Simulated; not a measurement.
The same path of H2N + H7N3Si (14 atoms, charge 0, multiplicity 2) was run twice with different band settings. Lost on the way: Si1–H2. Made: H2–N12.

Computed with UKS B3LYP-D4/6-31G*.

Relaxed end points:

```xyz
14
Properties=species:S:1:pos:R:3
Si -0.346 0.183 -0.045
H -0.855 0.282 1.362
N 1.364 0.322 0.142
H 1.767 -0.118 0.966
H 1.972 0.250 -0.665
N -0.758 1.394 -1.202
H -1.710 1.457 -1.539
H -0.316 2.302 -1.146
N -1.155 -1.235 -0.638
H -1.270 -2.021 -0.009
H -0.959 -1.558 -1.579
N 1.097 -0.551 3.045
H 0.358 -1.118 3.489
H 0.819 0.413 3.285
```

```xyz
14
Properties=species:S:1:pos:R:3
Si -0.224 0.149 -0.203
H -0.339 0.188 2.580
N 1.492 -0.052 -0.451
H 2.073 -0.390 0.307
H 1.964 0.686 -0.963
N -0.730 1.506 -1.177
H -1.526 1.343 -1.785
H -0.787 2.425 -0.753
N -1.010 -1.272 -0.840
H -1.870 -1.603 -0.419
H -0.408 -2.049 -1.091
N 0.115 -0.089 3.455
H 0.188 -1.105 3.418
H 1.070 0.263 3.389
```

Common settings: spring 5.0 eV/Å²; optimiser quadratic models (default); start path through a guess of the saddle point; force threshold 0.03 eV/Å; iteration limit 60; end points relaxed.

| run | movable images | climbing image |
| --- | --- | --- |
| 1 | 7 | yes |
| 2 | 1 | no |

(1) What does each run give, and how far can it be trusted?

Answers

(1) Run 1: converged after 24 iterations, highest image 0.274 eV above the first end. A vibrational analysis at the climbing image gives one clearly imaginary mode, 1104i cm⁻¹: a first-order saddle point.
Run 2: converged after 24 iterations, highest image 0.000 eV above the first end. The highest image is an end point: on this band no image between the ends rises above it. Inner images lie up to 0.039 eV below the lower end, so the ends aren't the lowest states on this path. So few images can step over the top or miss a turn of the path.

Wall time of the runs: B3LYP-D4/6-31G* relaxation (2 runs, 14 atoms), 24 to 38 s each; B3LYP-D4/6-31G* vibrational analysis, 1.7 min; B3LYP-D4/6-31G* path search (2 runs, 14 atoms), 48 s to 5.3 min each. They ran on 4 threads of Arm Neoverse V2. Launch command: `dft run input.yaml --threads 4 --pin off --max-ram 5120MiB --backend cpu --events-out ev --progress --plain --runs-dir out`. Each time covers all that its run computed. The hosts were shared, and the program was a development build.
